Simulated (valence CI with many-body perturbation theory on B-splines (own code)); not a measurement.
The numbers below are computed, except where a source is named.
# A CI+MBPT run for Ts LIII

Method: valence CI with perturbative core correlation (CI+MBPT): five valence electrons over a frozen Dirac-Fock core [Kr] 4d10 4f14, radial functions for each j: 5 s, 5 p, 4 d, 2 f, with the one-electron correlation potential Σ1 (screened to all orders), the two-electron term Σ2, the three-electron term Σ3, Breit, model QED; selected single and double excitations, second order for the rest, scaled by the run's own slope (own B-spline code, finite nucleus).

Command, and the settings that its task file holds:

```sh
python run_cv.py task.json out
```

```
atom Ts  Z=117  mass_number=294  rms_radius_fm=6.1289
core [Kr] 4d10 4f14
valence 5s2 5p3
avg = 1
basis = S
breit = 1
cap = 20000
capref = 1200
cscale = 1
de = 0.0
dress = 0
eps = 2e-08
extrap = 1
h = 0.27
hh = 1
l2 = 3
lcore = 6
maxit = 60
n2 = 5
natural = 1
nlev = 30
nno = [2, 2, 2, 1, 0]
nroot = 26
nsp = [3, 3, 2, 1, 0]
pt2 = 1
qed = 1
rpa = 1
s1 = 1
s2 = 1
s3 = 1
screen = 1
tol = 2e-05
whole = 1
```

It took 59 s on 1 thread of Arm Neoverse V2 (shared host).

Log. The first blocks belong to the next ion, which gives the ionisation energy. Fields: 2J, parity (1 odd), roots, reference size, generating configurations, candidates as configurations/state functions, variational space P, stored matrix elements, Davidson steps; e2 is the range of second-order energies in hartree. The first line gives the box (bohr), its intervals, the orbitals and the steps of their self-consistent field. Window is the range of levels sought, series limit the energy at which the first omitted orbital would enter, core excitation an estimate of the first excitation out of the core, left out the lowest levels not solved, and shifts from estimates the range by which levels moved from their first estimate, all in cm⁻¹.

```
rmax 2.8 intervals 56 orbitals 27 references ['5s2 5p3', '5s2 5p2 5d', '5s 5p4', '5s2 5p2 5f', '5s2 5p 5d2'] scf 4 t 1.3
2J=0 par=0 roots 2 ref 16 generators 5 cand 1399/2138 P 510/707 nnz 0 it 0
2J=0 par=0 roots 2 ref 16 generators 7 cand 1267/2091 P 708/1018 nnz 0 it 0
   second order: generators 11 cand 1767/3094 e2 -0.00001 -0.00000
reference levels 535, estimated 18, window 3341211 1/cm; series limit 8913285, core excitation 4176514
2J=3 par=1 roots 2 ref 46 generators 2 cand 472/2057 P 819/3313 nnz 1.9e+06 it 3
2J=3 par=1 roots 2 ref 46 generators 9 cand 2764/27323 P 973/4297 nnz 2.5e+06 it 5
   second order: generators 16 cand 4491/46948 e2 -0.00004 -0.00002
2J=3 par=0 roots 2 ref 83 generators 4 cand 1792/13874 P 888/3990 nnz 2e+06 it 4
2J=3 par=0 roots 2 ref 83 generators 10 cand 3584/34857 P 1412/7270 nnz 5.5e+06 it 5
   second order: generators 19 cand 4570/47311 e2 -0.00007 -0.00002
2J=5 par=0 roots 2 ref 90 generators 4 cand 1797/15870 P 846/3997 nnz 2e+06 it 4
2J=5 par=0 roots 2 ref 90 generators 9 cand 3345/38545 P 1310/7014 nnz 5.4e+06 it 5
   second order: generators 16 cand 3971/48081 e2 -0.00006 -0.00003
2J=5 par=1 roots 2 ref 44 generators 3 cand 1546/10839 P 827/4000 nnz 2.3e+06 it 4
2J=5 par=1 roots 2 ref 44 generators 8 cand 2975/25456 P 1145/6064 nnz 4.4e+06 it 5
   second order: generators 20 cand 5453/76452 e2 -0.00004 -0.00004
2J=1 par=1 roots 1 ref 29 generators 2 cand 923/3531 P 570/1936 nnz 0 it 4
2J=1 par=1 roots 1 ref 29 generators 7 cand 2853/14903 P 813/2756 nnz 9.9e+05 it 5
   second order: generators 12 cand 4446/26200 e2 -0.00004 -0.00004
left out: unestimated 4857906, estimated 4013238, shifts from estimates -69 to 23
operators 4.5
```

The Davidson iterations converged.

The last digits are not significant, and no measured levels were compared; by estimate large intervals hold to a few tenths of a per cent, small ones and those within an open d or f shell to about a per cent. The list stops below the first excitations out of the core. The start configuration was taken from a lighter ion of the sequence.

```
Valence energy                            : -515.1914 hartree
Ionisation energy                         : 2349.1 eV
Reference configurations for the orbitals : 5s2 5p3, 5s2 5p2 5d, 5s 5p4, 5s2 5p2 5f, 5s2 5p 5d2
Radial orbitals                           : 27
Box radius                                : 2.817 bohr
Largest variational space                 : 7270
Lowest levels                             : (5s^2 5p1/2^2 5p3/2) J=3/2 0.00, (5s^2 5p1/2^2 5d3/2) J=3/2 186.94, (5s^2 5p1/2^2 5d5/2) J=5/2 251.97, (5s^2 5p1/2 5p3/2^2) J=3/2 359.32, (5s^2 5p1/2 5p3/2^2) J=5/2 363.79, (5s^2 5p1/2 5p3/2^2) J=1/2 370.57 eV
```

Levels are named by their leading jj configuration (3d3/2^4 stands for four electrons in 3d with j = 3/2), which in mixed levels can hold well under half, so a name can repeat and another be missing.
